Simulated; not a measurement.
Results of a calculation; reference values are marked as such.
Ta LXVIII, configuration [He] 2s2 2p2 (the NIST ground configuration). Level of theory: Dirac Kohn-Sham, AM05, spin-unpolarised, spherical densities, finite nucleus; open shells are shared between the two j in proportion to 2j + 1; Fermi nuclear charge, rms radius 5.3507 fm (a radial shooting solver on a logarithmic mesh with Libxc functionals).

Radial electron density D(r) = 4 pi r^2 rho(r):

r (bohr),D(r) (e/bohr)
0.0008358,5.404
0.001005,7.206
0.001217,9.674
0.001463,12.75
0.001773,16.86
0.002131,21.85
0.002582,28.30
0.003104,35.79
0.003761,44.96
0.004521,54.87
0.005477,65.92
0.006584,76.42
0.007978,86.05
0.009589,92.59
0.01162,95.05
0.01397,92.17
0.01692,83.69
0.02034,71.88
0.02465,59.04
0.02963,50.11
0.0359,47.20
0.04349,50.43
0.05228,55.12
0.06335,55.51
0.07614,47.94
0.09226,33.35
0.1109,18.49
0.1344,7.405
0.1615,2.192
0.1957,0.4031
0.2352,0.04904

D(r) has 2 maxima, at r = 0.0115, 0.0585 bohr, and minima at 0.0353 bohr, inside which lie 2.27 electrons.

Time and hardware: the calculation behind this took 0.04 s of wall time on one thread (processor not recorded).
